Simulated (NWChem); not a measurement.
|  | SMILES | formula | geometry optimised at |
|---|---|---|---|
| A | Br[Si]I | SiIBr, singlet | PBE-D3(BJ)/def2-SVP |
| B | [AlH2][I] | AlH2I | PBE0/def2-SVP |
| C | C[SiH2]OC#N | C2H5NOSi | PBE0/def2-SVP |
| D | Cl[Si](O)(S)S | SiH3S2OCl | PBE0/def2-SVP |

Question: Rank by lowest singlet excitation energy, lowest first, as NWChem gives it at B3LYP/def2-SVP, TDA; def2 core potentials past Kr. Flexible species stand in one conformer each, which need not be the lowest.

Answer: A (2.96 eV), B (4.26 eV), D (6.47 eV), C (6.82 eV)
